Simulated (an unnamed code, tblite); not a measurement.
Two members of one family (Series CuX(THT)), computed with the unnamed code in the gas phase. Binding counts from free atoms in the multiplicity of their measured ground term, without zero-point energy. Singlets are spin-restricted. Names give formal oxidation states. A dash marks a value that wasn't run or was left out as unsound. The structures are stationary points that may keep the symmetry of their start.

First: Cu(THT)(vinyl) (singlet, charge 0, PBE-D4/def2-SVP geometry).

```
atom   x (Å)   y (Å)   z (Å)
 Cu1  -1.025  -0.491   1.062
  S2   1.174  -0.818   0.743
  C3   1.715   0.955   0.479
  C4   1.965   1.114  -1.026
  C5   1.006   0.168  -1.760
  C6   1.148  -1.190  -1.077
  H7   2.615   1.137   1.096
  H8   0.893   1.601   0.843
  H9   1.827   2.171  -1.334
 H10   3.014   0.836  -1.264
 H11  -0.043   0.523  -1.650
 H12   1.232   0.099  -2.844
 H13   0.308  -1.885  -1.267
 H14   2.103  -1.693  -1.336
 C15  -2.873  -0.192   1.276
 C16  -3.655  -0.778   2.212
 H17  -3.399   0.513   0.596
 H18  -3.264  -1.501   2.951
 H19  -4.741  -0.569   2.299
```

| level | HOMO (eV) | LUMO (eV) | gap (eV) | vertical IE (eV) | binding per atom (eV) |
| --- | --- | --- | --- | --- | --- |
| PBE-D4/def2-SVP | -4.33 | -1.09 | 3.24 | – | 4.20 |
| PBE-D4/def2-TZVP | -4.61 | -1.43 | 3.18 | 7.56 | 4.14 |
| r2SCAN-D4/def2-TZVP | -4.67 | -1.22 | 3.44 | 7.46 | 4.06 |
| PBE0-D4/def2-SVP | -5.43 | -0.12 | 5.31 | – | 4.12 |
| PBE0-D4/def2-TZVP | -5.68 | -0.48 | 5.20 | 7.51 | 4.07 |

Metal–donor distances: 1 × S 2.25 Å, 1 × C 1.88 Å. The relaxed triplet lies at 2.15 eV (r2SCAN-D4/def2-TZVP) to 2.37 eV (PBE-D4/def2-TZVP) from the singlet.

Second: Cu(THT)(OtBu) (singlet, charge 0, PBE-D4/def2-SVP geometry).

Cartesian coordinates in Å:
```
Cu -0.1710 0.3140 0.0522
S -1.6304 1.4083 -1.1071
C -2.5434 0.0343 -2.0126
C -2.0615 0.0683 -3.4702
C -0.6288 0.6162 -3.4845
C -0.6542 1.8747 -2.6242
H -3.6288 0.2193 -1.9048
H -2.2879 -0.9089 -1.4959
H -2.1281 -0.9417 -3.9244
H -2.7172 0.7378 -4.0655
H 0.0734 -0.1207 -3.0371
H -0.2783 0.8379 -4.5136
H 0.3389 2.2248 -2.2868
H -1.1864 2.7116 -3.1222
O 1.0921 -0.6828 0.8547
C 1.3156 -0.6460 2.2416
C 0.0580 -1.1209 2.9995
C 2.4898 -1.6021 2.5320
C 1.6838 0.7827 2.6939
H 0.2067 -1.1690 4.0994
H -0.7851 -0.4273 2.7920
H -0.2362 -2.1273 2.6373
H 2.2339 -2.6234 2.1834
H 2.7412 -1.6471 3.6119
H 3.3874 -1.2712 1.9721
H 0.8333 1.4687 2.4888
H 2.5571 1.1442 2.1137
H 1.9262 0.8455 3.7765
```

Q: Estimate the same table for the second.

A: 
```
              level  HOMO (eV)  LUMO (eV)  gap (eV)  vertical IE (eV)  binding per atom (eV)
    PBE-D4/def2-SVP      -3.90      -1.18      2.72                 –                   4.21
   PBE-D4/def2-TZVP      -4.26      -1.50      2.76              7.12                   4.15
r2SCAN-D4/def2-TZVP      -4.42      -1.31      3.11                 –                   4.08
   PBE0-D4/def2-SVP      -5.25      -0.27      4.98                 –                   4.14
  PBE0-D4/def2-TZVP      -5.56      -0.60      4.96              7.19                   4.08
```

Metal–donor distances: 1 × S 2.16 Å, 1 × O 1.80 Å.

Timing: 37 timed runs behind this (inputs of 19 to 28 atoms), on 1 to 4 threads of AMD EPYC 7R13 or Intel Xeon Platinum 8581C, plus one NVIDIA H100 GPU for 13 of the runs. Of these: PBE-D4/def2-SVP single point in the unnamed code (3 runs), 2.2 to 4.3 s each on 2 to 4 threads, plus one NVIDIA H100 GPU for one of the runs; PBE-D4/def2-TZVP single point in the unnamed code (7 runs), 2.3 to 12 s each on 2 to 4 threads, plus one NVIDIA H100 GPU for 4 of the runs; PBE0-D4/def2-TZVP single point in the unnamed code (7 runs), 3.1 to 28 s each on 2 to 4 threads, plus one NVIDIA H100 GPU for 4 of the runs; PBE-D4/def2-SVP relaxation in the unnamed code (2 runs), 12 to 21 s each on 2 to 4 threads, plus one NVIDIA H100 GPU for one of the runs. Each time covers all that its run computed. The hosts and some GPUs were shared with other jobs. The unnamed code was a development build.
